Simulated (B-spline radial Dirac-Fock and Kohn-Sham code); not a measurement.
**Mc 4d3/2: cross section and angular parameters**

System: neutral moscovium, configuration 1s2 2s2 2p6 3s2 3p6 3d10 4s2 4p6 4d10 4f14 5s2 5p6 5d10 5f14 6s2 6p6 6d10 7s2 7p3 (predicted ground configuration); threshold 1834.8 eV (orbital energy of the model). Calculated with an atomic code on a B-spline grid, using Dirac-Hartree-Slater photoionisation with a Latter tail; cross sections with all multipoles, angular parameters from the dipole term and its interference with E2.

For linearly polarised light dσ/dΩ = σ/(4π) [1 + β P₂(cos θ) + (δ + γ cos²θ) sin θ cos φ], with θ from the polarisation vector and φ the angle between the beam and the projection of the electron momentum on the plane normal to the polarisation.

```csv
hν (eV),σ (kb),β,γ,δ
2090,134,-0.161,-0.043,0.268
2320,120,0.007,0.054,0.231
3280,74.7,0.596,0.118,0.036
4000,53.1,0.826,0.000,0.012
4940,35.4,1.012,-0.080,0.020
5414.7,29.4,1.078,-0.089,0.029
6520,?,?,?,?
8940,9.27,1.327,0.200,0.095
9251.7,8.52,1.338,0.239,0.099
9310,8.39,1.340,0.246,0.100
12000,4.37,1.408,0.604,0.133
12200,4.18,1.411,0.632,0.136
```

Task: Give the values at 6520 eV.

Result: σ = 19.6 kb, β = 1.191, γ = -0.047, δ = 0.052.
